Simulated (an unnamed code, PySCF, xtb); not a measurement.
Energy difference R1 + R2 → P1, each structure at its B3LYP-D3(BJ)/def2-SVP stationary point, reached from a drawn start (curvature not checked).
R1: F2H6O2Si3 (SMILES F[Si](F)(O[SiH3])O[SiH3]), charge 0, multiplicity 1.
P1, F2H8O3Si3 (SMILES F[Si](F)(O[SiH3])O[SiH3].O) (charge 0, multiplicity 1, Z-matrix in Å and degrees):
```
O
H 1 0.9654
H 1 0.9691 2 106.22
F 3 2.1425 1 114.78 2 -179.81
Si 4 1.6222 3 101.31 1 0.13
F 5 1.6029 4 105.44 3 -179.99
O 5 1.6171 6 108.41 4 -117.23
O 5 1.6172 6 108.40 4 117.21
Si 8 1.6708 5 146.36 6 -176.70
Si 7 1.6709 5 146.46 6 176.53
H 10 1.4865 7 111.23 5 55.47
H 9 1.4865 8 111.23 5 -55.38
H 10 1.4873 11 110.79 7 123.89
H 9 1.4873 12 110.78 8 -123.89
H 9 1.4881 12 108.92 14 -119.63
H 10 1.4882 11 108.93 13 119.62
```
R2: H2O (SMILES O), charge 0, multiplicity 1.

P less R. No zero-point or thermal terms. One arrangement of each flexible species, with no search for the lowest. No counterpoise correction.

Frozen-core correlation throughout. CBS: X⁻³ extrapolation of the correlation energy, Hartree–Fock from the larger set.

Run with the unnamed code; PySCF for M06-2X; xtb for the GFN methods. Each number belongs to the level named beside it.

| level | reaction energy (kcal/mol) |
|---|---|
| GFN1-xTB | -14.26 |
| GFN2-xTB | -6.75 |
| BLYP/def2-TZVPPD | -0.28 |
| M06-2X/def2-TZVPPD | -9.00 |
| wB97X-V/def2-TZVPPD | -6.70 |
| MP2/aug-cc-pV(Q+d)Z | -6.38 |
| MP2/CBS(aug-cc-pV(T+d)Z, aug-cc-pV(Q+d)Z) | -6.30 |
| SCS-MP2/aug-cc-pV(T+d)Z | (withheld) |
| CCSD(T)/aug-cc-pV(D+d)Z | (withheld) |

Question: Fill in the missing entries.

Answer: 
- SCS-MP2/aug-cc-pV(T+d)Z, reaction energy (kcal/mol): -5.76
- CCSD(T)/aug-cc-pV(D+d)Z, reaction energy (kcal/mol): -8.23
